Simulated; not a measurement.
Consider the ligand exchange at the In–F bond: `[OH][In]([OH])[F]` + CH₃OH → `C[O][In]([OH])[OH]` + H–F.

Isolated molecules relaxed with PBE0-D4/def2-TZVP; ΔE leaves out vibrations. CCSD(T)/CBS adds triple-zeta CCSD(T) − MP2 to the extrapolated MP2 energy (def2 sets, frozen cores). This one scheme is used for every species. DFT in def2-TZVPP. def2 core potentials past Kr. For In outer-core shells are correlated without core-valence functions, which leaves a few kJ/mol of doubt a bond. One conformer a species, not always the lowest.

```
             level  ΔE (kJ/mol)
            PBE-D4         36.7
         r2SCAN-D4         39.5
           PBE0-D4         36.9
           ωB97X-V         40.9
CCSD(T)/def2-TZVPP         29.5
     HF/def2-QZVPP         50.8
    MP2/def2-QZVPP         26.2
    CCSD/CBS(def2)         31.8
```

Q: What does CCSD(T)/CBS give? (Estimate.)

A: the program gave: +29.1 kJ/mol. The listed levels differ from it by 7.6, 10.4, 7.8, 11.8, 0.4, 21.7, -2.9, 2.7 kJ/mol.

Largest T1 diagnostic among the species: 0.017.

In def2-TZVPP, CCSD(T) changes the Hartree–Fock value by −20.0 kJ/mol (the triples alone add −2.6 kJ/mol) and MP2 changes it by −23.5 kJ/mol. The D4 term adds −6.0 kJ/mol with B3LYP and −3.4 kJ/mol with PBE0; it sums over pairs of atoms, weighted by their polarisabilities, and B3LYP, whose exchange is more repulsive, gets the larger term.

B3LYP here is the variant with VWN-RPA as its local correlation; programs differ in this.

CCSD(T)/CBS has its own doubt, a few kJ/mol and more with outer-core shells, so smaller differences from it don't rank the levels.

Wall-clock times of runs on species here (2 to 10 atoms): PBE-D4/def2-TZVPP single point (4 runs), 0.2 to 3.4 s each on 2 threads; wB97X-V/def2-TZVPP single point (4 runs), 0.4 to 11 s each on 2 threads; MP2/def2-QZVPP single point (2 runs), 4.1 to 10 s each on 2 threads, plus one NVIDIA H100 GPU for one of the runs; CCSD(T)/def2-QZVPP single point (2 runs), 0.75 to 87 s each on 2 threads. The processor was AMD EPYC 7R13 (where recorded). Some hosts and some GPUs were shared, so the times are rough. The program was a development build.
